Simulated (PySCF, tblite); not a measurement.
Isomers of C8H7F. Computed with GFN2-xTB (tblite): harmonic, unscaled wavenumbers at the GFN2-xTB geometry, gas phase. This tight-binding method is rough: wavenumbers can miss measured ones by several per cent, in bad cases by 10 to 20. One conformer each.

Electronic energies: PBE0/pcSseg-1 single points on the GFN2-xTB geometries (PySCF, gas phase).

| SMILES | electronic energy, lowest = 0 (kJ/mol) |
| --- | --- |
| C#C[C@H]1C/C(=C/F)C1=C | 107.7 |
| C#CC1=CC(C)=C[C@@H]1F | 0.0 |
| C=C1C=C/C1=C/C=C/F | 34.9 |
| C#C/C(F)=C\C=C/C=C | 69.2 |
| C#CC(F)=C1CC=CC1 | 8.8 |
| C#CC#C/C(C)=C(/C)F | 103.7 |
| C#CC1=C[C@@H]2C[C@]2(F)C1 | 21.7 |

Question: How do GFN2-xTB zero-point energies change the relative energies?

Answer: 
```csv
SMILES,ZPE (kJ/mol),of it from modes above 1550 cm⁻¹,electronic (kJ/mol),"with ZPE, lowest = 0 (kJ/mol)",lowest mode (cm⁻¹),rings
C#CC1=CC(C)=C[C@@H]1F,311.7,162.1,0.0,0.0,104,1
C#CC(F)=C1CC=CC1,312.7,161.9,8.8,9.8,76,1
C#CC1=C[C@@H]2C[C@]2(F)C1,316.0,153.5,21.7,26.0,98,2
C=C1C=C/C1=C/C=C/F,310.9,160.9,34.9,34.1,75,1
C#C/C(F)=C\C=C/C=C,306.4,173.6,69.2,63.9,48,0
C#CC#C/C(C)=C(/C)F,304.7,165.9,103.7,96.7,49,0
C#C[C@H]1C/C(=C/F)C1=C,310.5,163.9,107.7,106.5,43,1
```

The zero-point energies span 11.3 kJ/mol, from `C#CC#C/C(C)=C(/C)F` to `C#CC1=C[C@@H]2C[C@]2(F)C1`. The order is unchanged.

Question: And how do the electronic energies of GFN2-xTB itself compare?

Answer: `C#CC1=CC(C)=C[C@@H]1F` 3.7; `C#CC(F)=C1CC=CC1` 12.1; `C#CC1=C[C@@H]2C[C@]2(F)C1` 0.0; `C=C1C=C/C1=C/C=C/F` 76.6; `C#C/C(F)=C\C=C/C=C` 115.5; `C#CC#C/C(C)=C(/C)F` 111.2; `C#C[C@H]1C/C(=C/F)C1=C` 89.4 kJ/mol, lowest = 0. Against the energies above, taken from the same isomer `C#CC1=CC(C)=C[C@@H]1F`, the largest difference is 42.6 kJ/mol.

Question: What do entropy and thermal enthalpy add at 298.15 K and 1 bar (rigid rotor, harmonic oscillator, one conformer each)?

Answer: 
```csv
SMILES,point group,symmetry number,S (J/(mol K)),H − H(0) (kJ/mol),ZPE + H − H(0) − TS (kJ/mol)
C#CC1=CC(C)=C[C@@H]1F,C1,1,385.7,26.10,222.8
C#CC(F)=C1CC=CC1,Cs,1,382.2,25.32,224.1
C#CC1=C[C@@H]2C[C@]2(F)C1,C1,1,363.5,23.37,231.0
C=C1C=C/C1=C/C=C/F,Cs,1,387.6,25.72,221.0
C#C/C(F)=C\C=C/C=C,Cs,1,407.7,28.19,213.1
C#C[C@H]1C/C(=C/F)C1=C,C1,1,390.5,26.22,220.3
```

Not tabulated: `C#CC#C/C(C)=C(/C)F` (point group not settled).

Wall time of the runs with 16 atoms in the input: PBE0/pcSseg-1 NMR shielding in PySCF (7 runs), 26 to 46 s each. They ran on one thread of various Arm Neoverse processors. Each time covers all that its run computed. The hosts were shared with other jobs, which can slow a run.
